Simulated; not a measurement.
The numbers below are computed, except where a source is named.
All-electron atom: O4+ in [He] 2s2 (the NIST ground configuration). Level of theory: non-relativistic Kohn-Sham, HCTH/407, spin-unpolarised, spherical densities, point nucleus (a radial shooting solver on a logarithmic mesh with Libxc functionals).

Radial electron density D(r) = 4 pi r^2 rho(r):

r (bohr)  D(r) (e/bohr)
0.007665         0.2095
0.008437         0.2508
0.009287         0.2998
0.01031          0.3631
0.01134          0.4328
0.01249          0.5149
0.01385          0.6202
0.01525          0.7350
0.01679          0.8689
0.01863           1.039
0.0205            1.222
0.02275           1.451
0.02504           1.695
0.02757           1.973
0.03059           2.315
0.03367           2.670
0.03706           3.065
0.04113           3.538
0.04527           4.013
0.04983           4.522
0.05529           5.105
0.06086           5.661
0.067             6.223
0.07434           6.819
0.08183           7.338
0.09007           7.802
0.09995           8.216
0.11              8.489
0.1211            8.632
0.1344            8.617
0.1479            8.431
0.1641            8.036
0.1807            7.500
0.1989            6.821
0.2207            5.964
0.2429            5.110
0.2674            4.253
0.2967            3.388
0.3266            2.706
0.3595            2.179
0.3989            1.811
0.4391            1.662
0.4833            1.677
0.5363            1.830
0.5903            2.038
0.6498            2.244
0.721             2.398
0.7936            2.428
0.8736            2.331
0.9694            2.088
1.067             1.766
1.184             1.364
1.303             1.000
1.435            0.6829
1.592            0.4149
1.752            0.2401
1.929            0.1263
2.14            0.05579
2.356           0.02319
2.593          0.008477
2.877          0.002438
3.167         0.0006604

D(r) has 2 maxima, at r = 0.126, 0.775 bohr, and minima at 0.457 bohr, inside which lie 2.07 electrons.

Timing: the calculation behind this took 0.02 s of wall time on one thread (processor not recorded).
